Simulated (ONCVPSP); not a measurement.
**Cutoff test, cerium, ONCV**

ONCVPSP 4.0.1 input, shortened (lines: element, Z, core and valence counts, functional; n l f; lmax; l rc ep ncon nbas qcut; lloc lpopt rc5 dvloc0; l nproj debl; icmod fcfact rcfact), PBE, scalar-relativistic:

```
  Ce 58.00    9    5        4      upf
    1    0    2.00
    2    0    2.00
    2    1    6.00
    3    0    2.00
    3    1    6.00
    3    2   10.00
    4    0    2.00
    4    1    6.00
    4    2   10.00
    4    3    0.50
    5    0    2.00
    5    1    6.00
    5    2    1.50
    6    0    2.00
    3
    0    2.40    0.00    4    9    4.70
    1    2.55    0.00    4    8    5.60
    2    3.10    0.00    4    8    4.60
    3    1.20    0.00    4    8   16.50
    4    4    0.90    1.00
    0    2    1.70
    1    2    3.10
    2    2    2.60
    3    2    1.90
    3    5.25    1.65
```

**Question.** For each optimised wave give the share of its norm inside rc, the residual kinetic energy above qcut (Ha) and the cutoffs (Ha) for errors of 10, 1, 0.1 and 0.01 mHa per electron.

**Answer.**

```tsv
wave	norm inside rc	residual KE	10 mHa	1 mHa	0.1 mHa	0.01 mHa
5s	0.951	1.4e-05	5.7	8.0	9.6	12.9
6s	0.069	1.4e-05	3.1	7.5	9.5	12.2
5p	0.906	2.0e-07	3.9	7.4	11.0	13.0
p projector 2	0.160	1.3e-05	5.4	11.0	13.7	17.4
5d	0.674	3.2e-07	4.7	6.4	7.9	8.9
d projector 2	0.221	4.9e-05	6.7	8.7	10.3	13.6
4f	0.697	9.6e-08	83.8	98.6	109.9	119.5
f projector 2	0.142	1.2e-07	82.5	98.9	111.4	121.8
```

The occupied waves need 99 Ha and 110 Ha for 1 and 0.1 mHa. Note: ghosts flagged at negative energy: s at -135.8 eV; GHOST(+) flagged for p at 45.3 eV. A true bound ghost makes a file unfit for plane-wave use.

Cost: the ONCVPSP run behind this took 8.7 s of wall time on one thread (processor not recorded). The command was `oncvpsp.x < Ce.dat > Ce.out`.
